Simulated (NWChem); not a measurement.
Molecule: AlPH₆O; SMILES of its parts P.[OH][AlH2]

```xyz
9

Al    -0.6458     0.9841    -0.1121
H     -1.3243     0.9620     1.3373
H     -1.5159     0.9161    -1.4429
O      0.9243     1.7095    -0.2868
H      1.3753     2.0012     0.5155
P      0.0419    -1.5724    -0.1790
H      0.9041    -2.1122     0.8040
H      0.7554    -2.0168    -1.3151
H     -0.9399    -2.5902    -0.1534
```
Atoms are numbered in this order, from 1.

Results from NWChem. Pople sets run with spherical d functions. Structure relaxed at the B3LYP/6-31G* (spherical d) level. Static field.

Task: Taking CAM-B3LYP/def2-TZVP as the yardstick, which of these has the fewest basis functions while keeping “isotropic polarisability (bohr³)” within 2 % of it: CAM-B3LYP/6-31G*; CAM-B3LYP/def2-SVPD; CAM-B3LYP/aug-cc-pVDZ; CAM-B3LYP/def2-SVP; CAM-B3LYP/6-31+G*?

Result: none of them.
| level | basis functions | isotropic polarisability (bohr³) | relative time (rough) |
|---|---|---|---|
| CAM-B3LYP/6-31G* | 62 | 49.3 | 1 |
| CAM-B3LYP/6-31+G* | 74 | 55.4 | 2 |
| CAM-B3LYP/def2-SVP | 80 | 51.1 | 1 |
| CAM-B3LYP/def2-SVPD | 119 | 63.9 | 5 |
| CAM-B3LYP/aug-cc-pVDZ | 131 | 64.9 | 10 |
| CAM-B3LYP/def2-TZVP | 141 | 59.0 | 9 |

The yardstick is one finite set, not the basis-set limit.
